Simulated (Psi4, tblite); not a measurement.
Intermolecular potential of C2H6 ··· Br2 (SMILES CC and BrBr). Monomers: optimised at B3LYP-D3(BJ) (def2-TZVP), held rigid. Orientation: a random orientation, not optimised. The monomers approach along the line of their centres of mass (distance R); nothing else relaxes.

Geometry at R = 5.40 Å (first 8 atoms: monomer A):
```
10

C     -0.7540     0.0488     0.1071
C      0.7540    -0.0488    -0.1071
H     -1.2344     0.6052    -0.7002
H     -1.2144    -0.9405     0.1448
H     -0.9898     0.5578     1.0438
H      1.2344    -0.6049     0.7004
H      0.9898    -0.5581    -1.0436
H      1.2143     0.9405    -0.1451
Br     2.4128    -4.5937     3.3394
Br     3.0686    -2.4568     2.7339
```

- GFN2-xTB (tblite)
- PBE/def2-TZVP, counterpoise-corrected (Psi4)
- PBE-D3(BJ)/def2-TZVP, counterpoise-corrected (Psi4)
- SCS-MP2/aug-cc-pVDZ = DF-SCS-MP2/aug-cc-pVDZ, frozen core, counterpoise-corrected (Psi4)
- SAPT0/jun-cc-pVDZ, frozen core (Psi4)

Interaction energies in kJ/mol (negative: bound); R is the distance of the centres of mass, d the H6···Br10 distance.

```
R / Å  d / Å  GFN2-xTB  PBE/def2-TZVP  PBE-D3(BJ)/def2-TZVP  SCS-MP2/aug-cc-pVDZ  SAPT0/jun-cc-pVDZ
-----  -----  --------  -------------  --------------------  -------------------  -----------------
4.84    2.75     -0.59           1.64                 -1.69                 2.87               2.50
5.01    2.92     -2.19           0.11                 -2.77                 0.60               0.46
5.19    3.10     -2.70          -0.64                 -3.09                -0.57              -0.57
5.40    3.31     -2.62          -0.93                 -2.94                -1.08              -1.01
5.62    3.52     -2.26          -0.92                 -2.53                -1.16              -1.05
5.76    3.66     -2.00          -0.84                 -2.24                -1.10              -0.99
6.06    3.96     -1.51          -0.63                 -1.65                -0.89              -0.79
6.40    4.30     -1.08          -0.40                 -1.11                -0.64              -0.58
6.90    4.80     -0.65          -0.18                 -0.61                -0.39              -0.35
7.56    5.46     -0.35          -0.05                 -0.28                -0.21              -0.19
8.61    6.50     -0.14          -0.01                 -0.10                -0.09              -0.08
9.91    7.80     -0.06           0.00                 -0.04                -0.04              -0.03
```

Lowest grid point: GFN2-xTB -2.70 kJ/mol at R = 5.19 Å; PBE/def2-TZVP -0.93 kJ/mol at R = 5.40 Å; PBE-D3(BJ)/def2-TZVP -3.09 kJ/mol at R = 5.19 Å; SCS-MP2/aug-cc-pVDZ -1.16 kJ/mol at R = 5.62 Å; SAPT0/jun-cc-pVDZ -1.05 kJ/mol at R = 5.62 Å.
